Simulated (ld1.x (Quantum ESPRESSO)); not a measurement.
# neptunium (Np): ultrasoft pseudisation with PBE, fully relativistic reference atom.

neptunium, ultrasoft, made with ld1.x (Quantum ESPRESSO) 7.5 (PBE, fully relativistic). Core [Rn], reference 5f4 6d1 7s1.5 7p0.5. Waves: 7s (bound): rcut 3.05, rcutus 3.70 bohr; 7s channel at 0.35 Ry: rcut 3.05, rcutus 3.70 bohr; 7p (bound): rcut 4.25, rcutus 4.50 bohr; 7p channel at 4.45 Ry: rcut 4.25, rcutus 4.50 bohr; 6d (bound): rcut 2.30, rcutus 3.05 bohr; 6d channel at 0.25 Ry: rcut 2.30, rcutus 3.05 bohr; 5f (bound): rcut 0.95, rcutus 1.35 bohr; 5f channel at 0.05 Ry: rcut 0.95, rcutus 1.35 bohr. Local part: all-electron potential smoothed inside 2.45 bohr (lloc = -1). Core correction: Bessel-smoothed model core inside 1.35 bohr. Augmentation charge: built from norm-conserving waves at rcut, not smoothed further.

Open shells are filled in proportion to 2j + 1 (rel_dist='average').

All-electron outer shells of the reference configuration (PBE, scalar-relativistic, ld1.x):

| shell | level (eV) | outermost node (bohr) | outermost maximum (bohr) |
| --- | --- | --- | --- |
| 6s | -50.70 | 0.76 | 1.32 |
| 6p | -24.74 | 0.87 | 1.58 |
| 5f | -5.00 | 0.43 | 1.02 |
| 7s | -4.77 | 1.71 | 3.38 |
| 6d | -2.84 | 1.05 | 2.35 |
| 7p | -1.49 | 2.17 | 4.85 |

(1) Does this generation succeed?

Answers

(1) No. ld1.x (Quantum ESPRESSO) 7.5 stopped with "run_pseudo: Errors in PS-KS equation": the pseudo-atom solver did not find the valence states with the expected number of nodes, which is the usual sign of a ghost state. Before that it printed "Warning: n=1, l=0 expected 0 nodes, found 1".

Cost: the run behind this lasted 3 s of wall time on one thread (processor not recorded).
